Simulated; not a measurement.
Removal energies from the flerovium ion Fl11+, [Rn] 5f14 6d3, by Delta-SCF beside the eigenvalue of the level emptied. Method: scalar-relativistic Kohn-Sham, PBE, spin-polarised, spherical densities, finite nucleus; Fermi nuclear charge, rms radius of each element as measured or else 0.836 A^(1/3) + 0.57 fm; computed with a radial shooting solver on a logarithmic mesh with Libxc functionals. Open shells are filled with parallel spins first.

removed from              final configuration  Delta-SCF (eV)  -eigenvalue (eV)
6d                              [Rn] 5f14 6d2          176.69            168.24
6p                          [Hg] 5f14 6p5 6d3          245.41            235.70
5f                              [Rn] 5f13 6d3          279.09            265.00
6s            [Xe] 4f14 5d10 5f14 6s1 6p6 6d3          337.31            326.01

Run times: 5 timed runs behind this needed 0.63 to 0.8 s of wall time each (median 0.75 s), on one thread (processor not recorded).
